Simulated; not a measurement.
**One reagent, a row of partners**

Four-centre ligand exchange: H₂O meets different compounds of Si. Each row is one chosen step, not always the lowest open to these reactants.

Gas-phase electronic energies, without zero-point energy, by CCSD(T) at an estimated basis limit (MP2 extrapolated from triple and quadruple zeta, plus CCSD(T) − MP2 in triple zeta); the program, def2-TZVPP and QZVPP, frozen cores, on PBE0-D4/def2-TZVP structures. Extrapolation: Hartree–Fock as exp(−7.88 √X), correlation as X^−2.97. All energies, in kJ/mol, count from the separated reactants, without counterpoise correction; the start and end structures are the complexes reached by relaxing down from the saddle, and deeper ones may exist. Brackets give SMILES, or, where every atom is bracketed, only which atoms are joined. Steps whose reference was doubtful or whose search ended elsewhere are left out.

| reactants | products | broken | formed | start structure | saddle | end structure |
| --- | --- | --- | --- | --- | --- | --- |
| Si₂H₆O ([OH][SiH2][SiH3]) + H₂O | SiH₄O₂ ([OH][SiH2][OH]) + SiH₄ | H–O, Si–Si | H–Si, O–Si | -22.1 | 146.2 | -118.0 |
| CH₆OSi ([CH3][SiH2][OH]) + H₂O | SiH₄O₂ ([OH][SiH2][OH]) + CH₄ | C–Si, H–O | C–H, O–Si | -23.7 | 177.8 | -113.1 |
| Si₂H₃Cl₃ ([SiH3][Si]([Cl])([Cl])[Cl]) + H₂O | SiHCl₃O ([OH][Si]([Cl])([Cl])[Cl]) + SiH₄ | H–O, Si–Si | H–Si, O–Si | -17.3 | 182.2 | -107.3 |
| CH₈Si₂ ([CH3][SiH2][SiH3]) + H₂O | Si₂H₆O ([OH][SiH2][SiH3]) + CH₄ | C–Si, H–O | C–H, O–Si | -10.1 | 203.4 | -87.8 |
| SiNH₃Cl₂ ([NH2][SiH]([Cl])[Cl]) + H₂O | SiH₂Cl₂O ([OH][SiH]([Cl])[Cl]) + NH₃, still joined by a dative N–Si bond | H–O, N–Si | H–N, O–Si | -17.1 | 80.8 | -63.7 |
| CH₅ClSi ([CH3][SiH2][Cl]) + H₂O | CH₆OSi ([CH3][SiH2][OH]) + HCl | Cl–Si, H–O | Cl–H, O–Si | -15.1 | ? | -12.3 |

**Question.** What is the height of the saddle for CH₅ClSi ([CH3][SiH2][Cl]) + H₂O? (Judge from chemistry; the value comes from the calculation.)

**Answer.** By the calculation: 83.8 kJ/mol relative to the separated reactants, between the members at 80.8 and 146.2; above its start structure the barrier is 83.8 − (-15.1) ≈ 98.9 kJ/mol.

T1 diagnostic: at most 0.013.

For scale, one of the runs: CCSD(T)/def2-TZVPP, 311 basis functions, launched by `dft run in.yaml --threads 4 --pin off --events-out ev --progress --plain --max-ram 66560MiB --backend cuda --devices 0, --max-vram 37GiB`. The run took 9.5 s on 4 CPU threads of an AMD EPYC 7R13 and a share of one NVIDIA H100 (shared host), with 0.83 GiB of host memory at its peak.
